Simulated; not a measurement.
Gd III, 62 electrons, occupied as [Xe] 4f7 5d1.

All-electron calculation, non-relativistic Kohn-Sham, exchange-only LDA, spin-polarised, spherical densities, point nucleus; open shells are filled with parallel spins first (spin-orbit coupling, left out, can overturn this in heavy ions); relativity is left out, which matters for an element this heavy. Program: a radial shooting solver on a logarithmic mesh with Libxc functionals.

Energy parts (eV):
total: -294158.40
kinetic: 294158.40
electron-nucleus: -697601.75
Hartree: 115435.80
exchange: -6150.85

Orbitals (lengths in bohr, moments of r in powers of bohr; <r^-3> diverges for s and p1/2):
1s up: occ. 1; eigenvalue (eV) -47047.82; <r^2> 0.0007519; <r^4> 1.427e-06
1s down: occ. 1; eigenvalue (eV) -47047.82; <r^2> 0.0007519; <r^4> 1.427e-06
2s up: occ. 1; eigenvalue (eV) -7503.132; <r^2> 0.01196; <r^4> 0.0002409
2s down: occ. 1; eigenvalue (eV) -7502.933; <r^2> 0.01196; <r^4> 0.0002408
2p up: occ. 3; eigenvalue (eV) -7141.647; <r^2> 0.008889; <r^4> 0.0001534; <r^-3> 8941
2p down: occ. 3; eigenvalue (eV) -7141.522; <r^2> 0.008888; <r^4> 0.0001534; <r^-3> 8941
3s up: occ. 1; eigenvalue (eV) -1665.520; <r^2> 0.07760; <r^4> 0.009012
3s down: occ. 1; eigenvalue (eV) -1661.938; <r^2> 0.07744; <r^4> 0.008973
3p up: occ. 3; eigenvalue (eV) -1504.067; <r^2> 0.07263; <r^4> 0.008246; <r^-3> 1817
3p down: occ. 3; eigenvalue (eV) -1500.781; <r^2> 0.07246; <r^4> 0.008205; <r^-3> 1822
3d up: occ. 5; eigenvalue (eV) -1202.063; <r^2> 0.05804; <r^4> 0.005963; <r^-3> 310.9
3d down: occ. 5; eigenvalue (eV) -1199.624; <r^2> 0.05785; <r^4> 0.005920; <r^-3> 311.7
4s up: occ. 1; eigenvalue (eV) -340.0926; <r^2> 0.3901; <r^4> 0.2210
4s down: occ. 1; eigenvalue (eV) -333.3115; <r^2> 0.3905; <r^4> 0.2217
4p up: occ. 3; eigenvalue (eV) -277.0535; <r^2> 0.4115; <r^4> 0.2529; <r^-3> 403.2
4p down: occ. 3; eigenvalue (eV) -270.3109; <r^2> 0.4122; <r^4> 0.2542; <r^-3> 402.0
4d up: occ. 5; eigenvalue (eV) -164.4565; <r^2> 0.4694; <r^4> 0.3573; <r^-3> 58.15
4d down: occ. 5; eigenvalue (eV) -157.8018; <r^2> 0.4719; <r^4> 0.3628; <r^-3> 57.85
4f up: occ. 7; eigenvalue (eV) -27.1699; <r^2> 0.8513; <r^4> 1.855; <r^-3> 8.774
4f down: occ. 0; eigenvalue (eV) -21.0762; <r^2> 0.9466; <r^4> 2.502; <r^-3> 8.434
5s up: occ. 1; eigenvalue (eV) -56.9026; <r^2> 2.244; <r^4> 7.451
5s down: occ. 1; eigenvalue (eV) -53.4443; <r^2> 2.319; <r^4> 7.987
5p up: occ. 3; eigenvalue (eV) -39.5697; <r^2> 2.840; <r^4> 12.41; <r^-3> 56.87
5p down: occ. 3; eigenvalue (eV) -36.6132; <r^2> 2.963; <r^4> 13.57; <r^-3> 53.19
5d up: occ. 1; eigenvalue (eV) -15.3548; <r^2> 6.272; <r^4> 68.32; <r^-3> 3.957
5d down: occ. 0; eigenvalue (eV) -13.4621; <r^2> 6.792; <r^4> 81.24; <r^-3> 3.508
6s up: occ. 0; eigenvalue (eV) -13.8447; <r^2> 14.09; <r^4> 286.4
6s down: occ. 0; eigenvalue (eV) -12.4326; <r^2> 15.01; <r^4> 329.8
6p up: occ. 0; eigenvalue (eV) -10.2308; <r^2> 19.72; <r^4> 566.2; <r^-3> 7.658
6p down: occ. 0; eigenvalue (eV) -9.0236; <r^2> 21.91; <r^4> 712.3; <r^-3> 6.813

The highest occupied level is 5d up at -15.355 eV. The configuration is held as typed, so some empty levels lie below it. Summed over all electrons, <r^2> = 43.41 bohr^2, which gives a Langevin (diamagnetic) susceptibility term of -34.4 x 10^-6 cm^3/mol. Virial ratio -V/T = 2.00000. For comparison, the ionisation energy in NIST's Atomic Spectra Database is 20.54 eV (semi-empirical). In exact Kohn-Sham theory the highest level is minus the ionisation energy, but local and semilocal functionals leave it too shallow, through self-interaction and a potential that decays too fast; potentials with the right tail come closer. The spin density at the nucleus is -0.762 e/bohr^3 (1s -0.002, 2s -0.591, 3s -4.926, 4s 1.006, 5s 3.751).

Run time: the run behind this took 0.25 s (wall time) on one thread (processor not recorded).
